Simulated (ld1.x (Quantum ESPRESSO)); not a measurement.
Building the ultrasoft potential for nitrogen (PW91, scalar-relativistic).

nitrogen, ultrasoft, made with ld1.x (Quantum ESPRESSO) 7.5 (PW91, scalar-relativistic). Core [He], reference 2s2 2p3. Waves: 2s (bound): rcut 0.55, rcutus 0.75 bohr; 2s channel at -0.35 Ry: rcut 0.55, rcutus 0.75 bohr; 2p (bound): rcut 1.60, rcutus 1.75 bohr; 2p channel at 0.7 Ry: rcut 1.60, rcutus 1.75 bohr. Local part: all-electron potential smoothed inside 0.75 bohr (lloc = -1). Core correction: a·sin(br)/r model core inside 0.75 bohr. Augmentation charge: PSQ, radius 0.40 bohr.

All-electron outer shells of the reference configuration (PW91, scalar-relativistic, ld1.x):

| shell | level (eV) | outermost node (bohr) | outermost maximum (bohr) |
| --- | --- | --- | --- |
| 1s | -385.08 | – | 0.15 |
| 2s | -18.63 | 0.32 | 1.02 |
| 2p | -7.16 | – | 0.97 |

Problem. Estimate the cutoffs (Ry, on a coarse ladder) from which the occupation-weighted sum of valence levels, in a spherical-Bessel basis at the reference potential, stays within 10 and 1 mRy of its value at 400 Ry.

Solution. 55 Ry and 80 Ry.

Problem. Does the potential have ghost states?

Solution. No extra level below or beside the all-electron valence levels (s, p, d, f tested).

Problem. Is the overlap operator S = 1 + Σ q|β⟩⟨β| positive definite (Bessel basis up to 400 Ry)?

Solution. Yes: its lowest eigenvalue is 0.66 (s channel).

Problem. Which valence shell sets the plane-wave cutoff?

Solution. 2s: its level needs 70 Ry to come within 1 mRy, against 25 Ry for 2p.

Its largest configuration-test error is +511 meV (2s0 2p5). 1 of 7 tests not solved or not reliable. Not counted: 2s2 2p2 (solver errors, printed error -56.0 eV).

The run behind this took 2.3 s of wall time on one thread (processor not recorded).
